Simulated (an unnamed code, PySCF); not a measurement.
A series of substituents X on one scaffold: SiH2Cl-X. Gas-phase values, no solvent. One relaxed conformer stands for each flexible species; it need not be the lowest. Strings in code marks are SMILES.

Quantity: vertical ionisation energy (energy after one electron is removed minus that of the parent at the parent's geometry), in eV.

Level 1: frozen-core CCSD(T)/def2-TZVPP // PBE0-D4/def2-TZVP (unnamed code)
Level 2: B3LYP/6-31G* // PBE0-D4/def2-TZVP (PySCF)
Level 3: PBE/6-31G* // PBE0-D4/def2-TZVP (PySCF)
Level 4: HF/def2-TZVPP // PBE0-D4/def2-TZVP (unnamed code)

```
species                                 level 1  level 2  level 3  level 4
--------------------------------------  -------  -------  -------  -------
`N#C[SiH2]Cl`                             12.29    11.71    11.29    11.55
`F[SiH2]Cl`                               12.02    11.64    11.24    11.28
`Cl[SiH2][GeH3]`                          10.34    10.10     9.82     9.78
`Cl[SiH2]Br`                              11.15    10.87    10.48    10.34
`O=C[SiH2]Cl` (O–C–Si–Cl torsion 180°)     9.82     9.68     9.35     8.79
`[AlH2][SiH2]Cl`                           9.73     9.57     9.31     9.13
`[SiH3][SiH2]Cl`                          10.42    10.21     9.93     9.87
`CN[SiH2]Cl` (C–N–Si–Cl torsion 69°)       9.60     9.38     9.17     8.37
```
